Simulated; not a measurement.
Values are calculated unless marked as measured or tabulated.
Trend from Ac4+ to Lr4+: ionisation energy by Delta-SCF between NIST ground configurations, and size. Code: a radial shooting solver on a logarithmic mesh with Libxc functionals. Model: Dirac Kohn-Sham, BLYP, spin-unpolarised, spherical densities, point nucleus; open shells fill j = l - 1/2 first.

[
 {"species": "Ac4+", "configuration": "[Hg] 6p5", "configuration of the ion": "[Hg] 6p4", "IE (eV)": "55.777", "NIST (eV)": "55", "kind": "theory", "outermost": "6p3/2", "<r> outermost (bohr)": "1.93"},
 {"species": "Th4+", "configuration": "[Rn]", "configuration of the ion": "[Hg] 6p5", "IE (eV)": "58.386", "NIST (eV)": "58", "kind": "theory", "outermost": "6p3/2", "<r> outermost (bohr)": "1.87"},
 {"species": "Pa4+", "configuration": "[Rn] 5f1", "configuration of the ion": "[Rn]", "IE (eV)": "45.374", "NIST (eV)": "44.3", "kind": "theory", "outermost": "6p3/2", "<r> outermost (bohr)": "1.83"},
 {"species": "U4+", "configuration": "[Rn] 5f2", "configuration of the ion": "[Rn] 5f1", "IE (eV)": "47.339", "NIST (eV)": "46", "kind": "theory", "outermost": "6p3/2", "<r> outermost (bohr)": "1.79"},
 {"species": "Np4+", "configuration": "[Rn] 5f3", "configuration of the ion": "[Rn] 5f2", "IE (eV)": "49.203", "NIST (eV)": "48", "kind": "theory", "outermost": "6p3/2", "<r> outermost (bohr)": "1.76"},
 {"species": "Pu4+", "configuration": "[Rn] 5f4", "configuration of the ion": "[Rn] 5f3", "IE (eV)": "50.980", "NIST (eV)": "49", "kind": "theory", "outermost": "6p3/2", "<r> outermost (bohr)": "1.73"},
 {"species": "Am4+", "configuration": "[Rn] 5f5", "configuration of the ion": "[Rn] 5f4", "IE (eV)": "52.682", "NIST (eV)": "50", "kind": "theory", "outermost": "6p3/2", "<r> outermost (bohr)": "1.70"},
 {"species": "Cm4+", "configuration": "[Rn] 5f6", "configuration of the ion": "[Rn] 5f5", "IE (eV)": "54.316", "NIST (eV)": "51", "kind": "theory", "outermost": "6p3/2", "<r> outermost (bohr)": "1.67"},
 {"species": "Bk4+", "configuration": "[Rn] 5f7", "configuration of the ion": "[Rn] 5f6", "IE (eV)": "54.217", "NIST (eV)": "56", "kind": "theory", "outermost": "6p3/2", "<r> outermost (bohr)": "1.64"},
 {"species": "Cf4+", "configuration": "[Rn] 5f8", "configuration of the ion": "[Rn] 5f7", "IE (eV)": "55.687", "NIST (eV)": "52", "kind": "theory", "outermost": "6p3/2", "<r> outermost (bohr)": "1.62"},
 {"species": "Es4+", "configuration": "[Rn] 5f9", "configuration of the ion": "[Rn] 5f8", "IE (eV)": "57.103", "NIST (eV)": "54", "kind": "theory", "outermost": "6p3/2", "<r> outermost (bohr)": "1.60"},
 {"species": "Fm4+", "configuration": "[Rn] 5f10", "configuration of the ion": "[Rn] 5f9", "IE (eV)": "58.470", "NIST (eV)": "55", "kind": "theory", "outermost": "6p3/2", "<r> outermost (bohr)": "1.57"},
 {"species": "Md4+", "configuration": "[Rn] 5f11", "configuration of the ion": "[Rn] 5f10", "IE (eV)": "59.790", "NIST (eV)": "54", "kind": "theory", "outermost": "6p3/2", "<r> outermost (bohr)": "1.55"},
 {"species": "No4+", "configuration": "[Rn] 5f12", "configuration of the ion": "[Rn] 5f11", "IE (eV)": "61.066", "NIST (eV)": "60", "kind": "theory", "outermost": "6p3/2", "<r> outermost (bohr)": "1.53"},
 {"species": "Lr4+", "configuration": "[Rn] 5f13", "configuration of the ion": "[Rn] 5f12", "IE (eV)": "62.300", "NIST (eV)": "56", "kind": "theory", "outermost": "6p3/2", "<r> outermost (bohr)": "1.51"}
]

Reference values: NIST Atomic Spectra Database (exp. = measured, semi-emp. = semi-empirical, theory = theoretical value adopted there). Spin polarisation and multiplet splitting are left out, so open shells lie too high by an amount that depends on their filling.

Beside tabulated values, note that spin-unpolarised runs miss the spin-polarisation part of the exchange energy of open shells.

Time and hardware: 30 timed runs behind this took 0.17 to 0.21 s of wall time each (median 0.2 s), on one thread (processor not recorded).
